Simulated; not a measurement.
```xyz
12

C    -0.439   -1.646    0.919
C    -0.334   -0.352    0.640
Se   -0.402    0.962    2.019
C    -0.234    0.168   -0.765
N     0.863    1.107   -0.923
H    -0.527   -2.018    1.933
H    -0.451   -2.377    0.117
H     0.287    1.951    1.175
H    -0.178   -0.702   -1.435
H    -1.161    0.702   -1.003
H     1.756    0.635   -0.855
H     0.820    1.569   -1.821
```

Total charge 0; spin multiplicity 1.

Problem. List the PBE/def2-TZVPP orbital energies in eV (the Gaussian-basis code of the program). (An estimate is asked.)

Solution. The program gave: Occupied: -12301.97, -1561.94, -1402.73, -1402.70, -1402.63, -380.45, -269.96, -269.86, -268.73, -204.94, -150.29, -150.19, -149.99, -53.40, -53.39, -53.22, -53.15, -53.12, -22.50, -19.75, -17.06, -16.57, -13.18, -12.34, -11.72, -10.93, -10.44, -9.20, -8.93, -7.71, -7.08, -5.92, -5.06. Lowest empty: -0.98, -0.34, 0.13, 0.92, 1.32, 1.62, 2.21, 2.45.
